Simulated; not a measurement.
Isomers

Structures of CH4B2O, singlet, relaxed at PBE0-D4/def2-TZVP (vibrations not checked; lower isomers may exist, and structures with a doubtful reference or unclear bonds are left out). Program: an electronic-structure code. Basis: def2-TZVPP. Cores are frozen in the correlated methods. B3LYP uses VWN-RPA correlation.

**Question.** Rank them by CCSD(T) energy, lowest first, and give each one's height above the lowest. Links in brackets join atoms within 1.22 times the sum of their covalent radii (1.1 for two metals). (An estimate is asked for; the value comes from the calculation.)
A.
CH₄B₂O ([BH]1[BH][O][CH2]1)
```
8
angstrom
B -0.4994 0.8677 -0.2716
B 0.5752 0.6884 1.0669
O 1.0576 -0.4738 0.5375
C 0.2152 -0.4846 -0.6705
H -1.3490 1.4998 -0.8173
H 0.9862 1.1216 2.1031
H 0.8433 -0.4784 -1.5681
H -0.3981 -1.3922 -0.6943
```
B.
CH₄B₂O ([CH3][BH][B][O])
```
8
angstrom
C 0.1184 0.8758 -0.5925
B -0.5057 -0.1548 0.3749
B 0.2042 -1.6509 0.6624
O 0.7156 -2.7219 0.8630
H -0.5901 1.5941 -1.0076
H 0.7633 0.4724 -1.3738
H 0.7806 1.4625 0.0720
H -1.4864 0.1227 1.0015
```
C.
a complex of CH₂B₂O ([BH][C][B][OH]) + H₂
```
8
angstrom
B -0.6630 1.8381 1.0655
C 0.0894 0.7776 0.7208
B 0.8787 -0.2902 0.3972
O 1.6017 -1.3290 0.0487
H -1.3224 2.7625 1.3635
H -2.5961 -0.0014 -1.9207
H -2.0766 0.1536 -1.4059
H 2.4211 -1.4939 0.5218
```
D.
CH₄B₂O ([CH2][B][BH][OH])
```
8
angstrom
C -0.8350 0.9806 -0.7126
B -0.0874 0.1262 0.0822
B 0.7149 -0.9795 1.0083
O 1.8880 -0.6764 1.6165
H -0.5379 2.0039 -0.9235
H 2.2509 -1.4062 2.1243
H -1.7697 0.6743 -1.1751
H 0.2351 -2.0788 1.1385
```

**Answer.** By the calculation: B (0.00 kcal/mol), D (35.38 kcal/mol), A (50.44 kcal/mol), C (60.89 kcal/mol). Heights count from the lowest.

**Question.** Do PBE-D4, r2SCAN-D4, PBE0-D4, B3LYP-D4, wB97M-V, HF, MP2 give the same order? (Judge from chemistry; the calculation decides.)

**Answer.** The calculation gives: All do.

No T1 diagnostic of these runs exceeds 0.017. The restricted Hartree–Fock reference is unstable towards an unrestricted one at one or more of these structures.

For scale, one of the runs: CCSD(T)/def2-TZVPP, 180 basis functions, launched by `dft run in.yaml --threads 2 --pin off --events-out ev --progress --plain --max-ram 4352MiB`. Time: 26 s of wall clock on 2 CPU threads of an Arm Neoverse V2; the host was shared. Peak host memory: 1.8 GiB.
